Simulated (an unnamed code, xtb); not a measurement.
Molecule: IrH, charge 0, multiplicity 3. The spin state was set by rule; other spins were not relaxed. SMILES: [IrH]

Atoms: Ir1, H2. Bonds: Ir1-H2.

Optimised bond lengths (Å) and angles (degrees) at several levels: GFN1-xTB with xtb; GFN2-xTB with xtb; SVWN5/def2-TZVP with the unnamed code; B3LYP-D3(BJ)/def2-TZVP with the unnamed code; wB97X-V/def2-TZVP with the unnamed code.

```json
[
 {"coordinate": "Ir1-H2", "GFN1-xTB": "1.593", "GFN2-xTB": "1.542", "SVWN5/def2-TZVP": "1.547", "B3LYP-D3(BJ)/def2-TZVP": "1.559", "wB97X-V/def2-TZVP": "1.554"}
]
```
